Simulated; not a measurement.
`[ZnH][O][GeH3]` + `C[SiH2]N` → `C[SiH2][NH][ZnH]` + `[OH][GeH3]`  (ligand exchange at a Zn–O bond)

Program: an electronic-structure code. Geometries: PBE0-D4/def2-TZVP. ΔE: electronic, gas phase. CBS: MP2 limit from def2 TZ/QZ plus the TZ coupled-cluster correction, frozen cores. Functionals use def2-TZVPP. For Ge outer-core shells are correlated without core-valence functions, which leaves a few kJ/mol of doubt a bond. Scalar relativity is left out up to krypton. One conformer a species, not always the lowest.

`[ZnH][O][GeH3]`:

Cartesian coordinates in Å:
```
Zn 0.882 0.002 -1.929
O -0.079 0.575 -0.566
Ge -0.523 0.068 1.058
H 1.685 -0.427 -3.136
H -0.177 -1.424 1.273
H 0.251 0.927 2.077
H -2.039 0.280 1.224
```

`C[SiH2]N`:

Cartesian coordinates in Å:
```
C -1.172 0.591 -0.485
Si 0.201 0.040 0.661
N 1.459 -0.895 -0.048
H -1.917 1.175 0.062
H -1.680 -0.267 -0.933
H -0.783 1.214 -1.295
H -0.396 -0.789 1.744
H 0.839 1.251 1.246
H 1.303 -1.855 -0.308
H 2.146 -0.465 -0.645
```

`C[SiH2][NH][ZnH]`:

```xyz
11

C     0.380    0.455   -1.336
Si   -1.027   -0.203   -0.294
N    -0.447   -0.465    1.298
Zn    1.244   -0.161    1.905
H     0.758    1.405   -0.945
H     0.044    0.634   -2.361
H     1.210   -0.256   -1.383
H    -1.549   -1.456   -0.922
H    -2.157    0.776   -0.333
H    -1.115   -0.825    1.965
H     2.658    0.095    2.405
```

`[OH][GeH3]`:

```xyz
6

O     0.494   -1.272    0.140
Ge   -0.286    0.307   -0.132
H     1.314   -1.200    0.633
H    -1.554   -0.028   -0.921
H     0.653    1.225   -0.938
H    -0.621    0.968    1.219
```

```json
{"level": "r2SCAN-D4", "ΔE (eV)": "0.24"}
{"level": "PBE0-D4", "ΔE (eV)": "0.21"}
{"level": "r2SCANh-D4", "ΔE (eV)": "0.24"}
{"level": "ωB97M-V", "ΔE (eV)": "0.23"}
{"level": "B2PLYP", "ΔE (eV)": "0.29"}
{"level": "r2SCAN", "ΔE (eV)": "0.25"}
{"level": "r2SCAN0", "ΔE (eV)": "0.25"}
{"level": "MP2/def2-TZVPP", "ΔE (eV)": "0.23"}
```

(1) What does CCSD(T)/CBS give? (Best estimate.)

Largest T1 diagnostic among the species: 0.016.

Results:

(1) The program gave: +0.24 eV. The listed levels differ from it by 0.00, -0.03, 0.00, -0.01, 0.05, 0.01, 0.01, -0.01 eV.

Leaving LDA and LC-ωPBE aside and taking each functional with its dispersion term where it has one, the values, not all of them listed here, spread over 0.11 eV, from revPBE-D4 to B2PLYP. LDA lies −0.05 eV from PBE without D4. In def2-TZVPP, CCSD(T) changes the Hartree–Fock value by −0.13 eV (the triples alone add −0.02 eV) and MP2 by −0.13 eV.

Wall times of runs on species here (6 to 11 atoms): revPBE-D4/def2-TZVPP single point (4 runs), 0.35 to 2.1 s each; PBE-D4/def2-TZVPP single point (4 runs), 0.4 to 2.6 s each; r2SCAN-D4/def2-TZVPP single point (4 runs), 0.75 to 4.6 s each; B97M-V/def2-TZVPP single point (4 runs), 1.1 to 10 s each; CCSD(T)/def2-TZVPP single point (2 runs), 2.5 to 50 s each; PBE0-D4/def2-TZVP vibrational analysis (4 runs), 11 s to 2.6 min each. They ran on 2 to 4 threads of Intel Xeon 6975P-C or Intel Xeon Platinum 8488C (where recorded). Some hosts were shared with other jobs. The program was a development build.
